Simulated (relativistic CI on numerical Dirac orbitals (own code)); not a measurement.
# Fl⁶⁸⁺: q coefficients and field-shift factors

Calculated at this level of theory: Dirac-Coulomb-Breit CI, separate exchange-only KLI orbitals for each configuration, derivatives by finite differences, unscaled Slater integrals, QED left out (own radial code, finite nucleus).

Configuration list (outside the closed core [Ar] 3d10): 4s²4p⁶4d¹⁰, 4s²4p⁶4d⁹4f, 4s²4p⁵4d¹⁰4f, 4s4p⁶4d¹⁰4f, 4s²4p⁶4d⁹5s, 4s²4p⁶4d⁹5p. Double excitations out of closed p, d and f shells are left out; levels of such configurations are missing from the list, as are those of other unlisted configurations, and high levels can miss mixing partners.

With x = (α/α₀)² − 1 an excitation energy changes as ω = ω₀ + qx; K = 2q/ω₀ is the relative enhancement. Terms are leading LS components, so labels can repeat. The field-shift factor is F = δν/δ⟨r²⟩ for the transition from the lowest level.

Lowest level 4s²4p⁶4d¹⁰ ¹S0.

```tsv
Level	ω₀ (cm⁻¹)	q (cm⁻¹)	K	F (GHz/fm²)
4s²4p⁶4d⁹4f ³P°0	3115525	25210	0.0162	663
4s²4p⁶4d⁹4f ³P°1	3174802	33760	0.0213	671
4s²4p⁶4d⁹4f ³H°5	3217385	15710	0.00977	670
4s²4p⁶4d⁹4f ³D°2	3235619	23910	0.0148	671
4s²4p⁶4d⁹4f ³F°3	3275961	21930	0.0134	672
4s²4p⁶4d⁹4f ³G°4	3283336	19360	0.0118	675
4s²4p⁶4d⁹4f ³H°6	3604999	402400	0.223	834
4s²4p⁶4d⁹4f ¹D°2	3623752	409300	0.226	836
4s²4p⁶4d⁹4f ³F°4	3684053	407100	0.221	837
4s²4p⁶4d⁹4f ³G°5	3709482	405600	0.219	843
4s²4p⁶4d⁹4f ³D°3	3719573	407800	0.219	844
4s²4p⁶4d⁹4f ³D°1	3889907	523100	0.269	887
4s²4p⁶4d⁹4f ³H°4	4518220	1.393e+06	0.617	1140
```

At this charge energies of transitions that change n are usually good to better than 1 %, and those within a shell (Δn = 0) to a few per cent.
